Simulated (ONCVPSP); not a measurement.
Pseudopotential generation for curium: ONCV, PBE, scalar-relativistic.

```
Element                 : curium (Cm)
Generator               : ONCVPSP 4.0.1
Type                    : optimised norm-conserving Vanderbilt (ONCV)
Functional              : PBE
Relativity              : scalar-relativistic
Frozen core             : [Xe] 4f14 5d10
Valence charge          : 18
Reference configuration : 5f7 6s2 6p6 6d1 7s1.5 7p0.5
Partial waves           : 6s+7s: rc 2.55 bohr, ncon 4, nbas 8, qcut 3.7 1/bohr, 3 projectors, debl 0.8 Ha; 6p+7p: rc 2.40 bohr, ncon 4, nbas 9, qcut 5.1 1/bohr, 3 projectors, debl 0.4 Ha; 6d: rc 4.00 bohr, ncon 4, nbas 8, qcut 4.4 1/bohr, 2 projectors, debl 2.2 Ha; 5f: rc 1.10 bohr, ncon 4, nbas 9, qcut 9 1/bohr, 1 projector
Local potential         : polynomial inside 1.05 bohr (lpopt 4, dvloc0 -2.5 Ha)
Core correction         : Teter function, fcfact 2, rcfact 1.75
```

Poles of the logarithmic derivatives, all-electron (AE) and pseudo (PS). Narrow ghost or core levels that the grid stepped over were put in at their known energies. s: poles at -2.0, 2.0 (AE) and -2.4, -2.0, 2.0 (PS) Ha. p: poles at -0.6, 4.1 (AE) and -0.6, 4.1 (PS) Ha. d: poles at 0.0, 1.4, 3.6 (AE) and 0.0, 1.4, 3.6 (PS) Ha. f: poles at 3.6 (AE) and 3.7 (PS) Ha. Test radii: s 2.59, p 2.43, d 4.06, f 1.12 bohr.

- Cutoffs needed: 269 Ha and 306 Ha (the cutoffs (Ha) at which the residual kinetic energy of the hardest occupied pseudo-wave falls to 1 and 0.1 mHa per electron)
- Ghost test: ghosts flagged at negative energy: s at -64.3 eV; GHOST(+) flagged for p at 63.5 eV; a true bound ghost makes a file unfit for plane-wave use
- Largest excitation error: -31 meV (all-electron minus pseudo) for 5f8 6s2 6p6 6d1 7s0 7p0, out of 4 test configurations
- rms error of d²Exc/dni dnj: 4.00 mHa without and 1.74 mHa with the model core

The ONCVPSP run behind this took 10 s on one thread (processor not recorded).
